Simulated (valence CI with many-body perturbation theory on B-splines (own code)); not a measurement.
Results of a calculation; reference values are marked as such.
## Ac76+: what each term of the Hamiltonian does

Method: valence CI with perturbative core correlation (CI+MBPT): three valence electrons over a frozen Dirac-Fock core [Ne], radial functions for each j: 11 s, 11 p, 9 d, 7 f, 5 g, 2 h, 1 i, with the one-electron correlation potential Σ1, the two-electron term Σ2, the three-electron term Σ3, Breit, model QED; selected CI, second order for the rest (own B-spline code, finite nucleus).

No measured spectrum was set against this ion. As an estimate, large intervals hold to a few tenths of a per cent, small ones and those within an open d or f shell to about a per cent.

Each rung adds one term. CI alone is the Dirac-Coulomb CI over the frozen core; QED comes last and gives the full result, which names the levels. Energies are above (3s^2 3p1/2) J=1/2 on the same rung, in eV.

Levels are named by their leading jj configuration (3d3/2^4 stands for four electrons in 3d with j = 3/2), which in mixed levels can hold well under half, so a name can repeat and another be missing. Letters in brackets count levels of one name in rising energy.

```csv
Level,CI alone,Σ1,Σ2,Σ3,Breit,QED,Full
(3s 3p1/2^2) J=1/2,229.9,-0.34,-0.11,+0.02,+8.58,-8.96,229.1
(3s^2 3p3/2) J=3/2,902.3,+0.33,+0.16,0.00,-10.08,+0.46,893.1
(3s 3p1/2 3p3/2) J=3/2 [a],1091.6,-0.01,+0.37,+0.04,-1.91,-8.31,1081.8
(3s 3p1/2 3p3/2) J=5/2,1117.1,-0.01,+0.18,+0.02,-3.34,-8.34,1105.6
(3s 3p1/2 3p3/2) J=3/2 [b],1139.6,0.00,+0.02,+0.01,-4.76,-6.56,1128.3
(3s 3p1/2 3p3/2) J=1/2,1154.7,-0.01,-0.37,0.00,-1.73,-8.43,1144.2
(3s^2 3d3/2) J=3/2,1206.5,+0.01,-0.65,-0.05,-8.86,-3.65,1193.3
(3s 3p1/2 3d3/2) J=3/2 [a],1357.3,-0.32,+0.14,+0.02,-1.26,-11.59,1344.2
(3p1/2^2 3p3/2) J=3/2,1376.7,-0.33,-0.22,+0.01,+2.44,-14.70,1363.9
(3s^2 3d5/2) J=5/2,1387.3,+0.27,-0.32,-0.05,-15.63,-1.28,1370.3
(3s 3p1/2 3d3/2) J=5/2,1386.7,-0.32,-0.06,-0.01,-4.28,-10.55,1371.5
(3s 3p1/2 3d3/2) J=1/2,1420.6,-0.32,-0.52,-0.04,-2.51,-10.55,1406.6
(3s 3p1/2 3d3/2) J=3/2 [b],1434.3,-0.32,-0.67,-0.06,-1.28,-11.92,1420.1
(3s 3p1/2 3d5/2) J=5/2 [a],1581.3,-0.06,-0.13,-0.04,-7.27,-10.07,1563.7
(3s 3p1/2 3d5/2) J=7/2,1603.0,-0.06,-0.28,-0.03,-9.09,-10.08,1583.4
(3s 3p1/2 3d5/2) J=5/2 [b],1614.7,-0.06,-0.29,-0.08,-8.08,-10.10,1596.0
(3s 3p1/2 3d5/2) J=3/2,1618.0,-0.07,-0.48,-0.05,-6.71,-10.27,1600.5
(3p1/2^2 3d3/2) J=3/2,1638.8,-0.65,-0.47,-0.02,+5.64,-19.40,1623.9
(3p1/2^2 3d5/2) J=5/2,1856.4,-0.40,-0.71,-0.04,+0.77,-18.95,1837.1
(3s 3p3/2^2) J=5/2,2008.6,+0.32,+0.37,+0.02,-12.73,-7.86,1988.7
(3s 3p3/2^2) J=1/2,2055.7,+0.32,+0.06,0.00,-11.39,-7.89,2036.8
(3s 3p3/2^2) J=3/2,2065.8,+0.32,-0.27,0.00,-12.11,-7.91,2045.8
(3p1/2 3p3/2^2) J=5/2,2255.2,0.00,+0.20,+0.04,-9.08,-13.55,2232.8
(3p1/2 3p3/2^2) J=3/2,2264.2,-0.01,-0.16,+0.03,-5.51,-15.63,2242.9
(3s 3p3/2 3d3/2) J=1/2 [a],2283.4,0.00,0.00,+0.01,-9.15,-12.01,2262.3
(3s 3p3/2 3d3/2) J=3/2 [a],2288.6,+0.01,-0.11,-0.02,-12.18,-10.77,2265.6
(3s 3p3/2 3d3/2) J=1/2 [b],2291.8,+0.01,-0.09,-0.01,-8.78,-13.33,2269.6
(3s 3p3/2 3d3/2) J=7/2,2299.2,+0.02,0.00,-0.04,-15.02,-10.00,2274.1
(3s 3p3/2 3d3/2) J=5/2 [a],2299.5,+0.01,-0.24,-0.01,-11.45,-12.09,2275.7
(3s 3p3/2 3d3/2) J=3/2 [b],2336.7,+0.02,-0.56,-0.04,-12.98,-10.42,2312.7
(3s 3p3/2 3d3/2) J=5/2 [b],2350.8,+0.01,-0.71,-0.04,-12.75,-11.02,2326.3
```

The middle columns are the shifts that each term adds.

How does the ionisation energy move along the ladder, and which term matters most?

CI alone 10686, + Σ1 10687, + Σ2 10687, + Σ3 10687, + Breit 10667, + QED 10666 eV. The largest step is Breit, -20 eV. NIST lists 10660 ± 110 eV (theoretical).

Run time: the run behind this took 65 s of wall time on one thread of Intel Xeon 6975P-C (Granite Rapids). The host was shared, so the time is rough.
